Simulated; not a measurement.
Computed with an electronic-structure code on PBE0-D4/def2-TZVP structures; ΔE is electronic, products minus reactants. CBS: MP2 limit from def2 TZ/QZ plus the TZ coupled-cluster correction, frozen cores. DFT in def2-TZVPP. B3LYP here is the variant with VWN-RPA as its local correlation; programs differ in this. For Sc outer-core shells are correlated without core-valence functions, which leaves a few kJ/mol of doubt a bond. Scalar relativity is left out up to krypton. One conformer a species, not always the lowest.

`C[O][Sc]([NH2])[OH]` + `CC1C=N1` → `CC1(C)C=N1` + `[NH2][Sc]([OH])[OH]`  (formal exchange of groups at a C–O bond)

(1) Is it downhill or uphill in electronic energy at CCSD(T)/CBS, and by how much? (Estimate.)

(2) What do these levels give: PBE-D4, PBE0-D4, PBE, r2SCAN, PBE0, B3LYP, MP2/def2-TZVPP, CCSD/def2-TZVPP, HF/def2-QZVPP, SCS-MP2/def2-QZVPP, HF/CBS(def2), CCSD/CBS(def2)? (Estimate.)

Largest T1 diagnostic among the species: 0.016.

Answers

(1) The program gave: Downhill: ΔE = -66.8 kJ/mol.

(2) The calculation gave: PBE-D4 -60.1, PBE0-D4 -62.7, PBE -57.0, r2SCAN -61.6, PBE0 -60.1, B3LYP -52.6, MP2/def2-TZVPP -72.5, CCSD/def2-TZVPP -63.2, HF/def2-QZVPP -50.4, SCS-MP2/def2-QZVPP -66.8, HF/CBS(def2) -50.3, CCSD/CBS(def2) -65.7 kJ/mol.

From PBE to PBE0 (25 % exact exchange), in def2-TZVPP and without D4, ΔE moves by −3.1 kJ/mol. The D4 term adds −4.9 kJ/mol with B3LYP and −2.6 kJ/mol with PBE0; it sums over pairs of atoms, weighted by their polarisabilities, and B3LYP, whose exchange is more repulsive, gets the larger term.

Wall-clock times of runs on species here (8 to 12 atoms): PBE-D4/def2-TZVPP single point (4 runs), 1.9 to 2.6 s each on 2 to 4 threads, plus one NVIDIA H100 GPU for one of the runs; PBE0-D4/def2-TZVP vibrational analysis (3 runs), 66 to 97 s each on 2 to 4 threads, plus one NVIDIA H100 GPU for one of the runs. They ran on various AMD EPYC and Arm Neoverse processors. The hosts and some GPUs were shared, so the times are rough. The program was a development build.
